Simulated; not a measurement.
Results of a calculation; reference values are marked as such.
All-electron atom: Np37+ in [Kr] 4d10 4f10. Code: a radial shooting solver on a logarithmic mesh with Libxc functionals. Model: Dirac Kohn-Sham, relativistic LDA (MacDonald-Vosko exchange, VWN5 correlation), spin-unpolarised, spherical densities, finite nucleus; open shells fill j = l - 1/2 first; Fermi nuclear charge, rms radius 5.7436 fm.

Normalised radial functions P(r) = r R(r) (large component), r in bohr:

| r | 4p3/2 | 4d3/2 | 4d5/2 |
|---|---|---|---|
| 0.001598 | 0.0156 | 0.0005 | 0.0001 |
| 0.002031 | 0.0239 | 0.0008 | 0.0003 |
| 0.002582 | 0.0366 | 0.0014 | 0.0005 |
| 0.003309 | 0.0564 | 0.0025 | 0.0011 |
| 0.004207 | 0.0849 | 0.0043 | 0.0022 |
| 0.005348 | 0.1262 | 0.0076 | 0.0042 |
| 0.006798 | 0.1848 | 0.0134 | 0.0081 |
| 0.008711 | 0.2684 | 0.0240 | 0.0158 |
| 0.01107 | 0.3750 | 0.0420 | 0.0297 |
| 0.01408 | 0.5062 | 0.0730 | 0.0547 |
| 0.0179 | 0.6524 | 0.1249 | 0.0984 |
| 0.02275 | 0.7888 | 0.2087 | 0.1716 |
| 0.02916 | 0.8704 | 0.3423 | 0.2927 |
| 0.03706 | 0.8231 | 0.5272 | 0.4663 |
| 0.04712 | 0.5795 | 0.7626 | 0.6958 |
| 0.0599 | 0.1077 | 1.0130 | 0.9525 |
| 0.07676 | -0.5402 | 1.1958 | 1.1625 |
| 0.09758 | -1.0841 | 1.1589 | 1.1746 |
| 0.124 | -1.1992 | 0.7715 | 0.8488 |
| 0.1577 | -0.6368 | 0.0003 | 0.1276 |
| 0.2005 | 0.4798 | -0.9696 | -0.8342 |
| 0.2569 | 1.6118 | -1.7643 | -1.6778 |
| 0.3266 | 2.0321 | -1.9572 | -1.9482 |
| 0.4151 | 1.6436 | -1.5487 | -1.5980 |
| 0.5278 | 0.8921 | -0.8731 | -0.9326 |
| 0.6763 | 0.2987 | -0.3195 | -0.3545 |
| 0.8597 | 0.0605 | -0.0739 | -0.0854 |
| 1.093 | 0.0064 | -0.0093 | -0.0113 |

4p3/2: eigenvalue -2235.5 eV, 2 radial nodes at r = 0.0626, 0.182 bohr, <r> = 0.338 bohr, 90 % of the charge inside 0.485 bohr. 4d3/2: eigenvalue -1983.8 eV, 1 radial node at r = 0.158 bohr, <r> = 0.329 bohr, 90 % of the charge inside 0.484 bohr. 4d5/2: eigenvalue -1933.8 eV, 1 radial node at r = 0.163 bohr, <r> = 0.339 bohr, 90 % of the charge inside 0.497 bohr.

Cost: the calculation behind this took 0.1 s of wall time on one thread (processor not recorded).
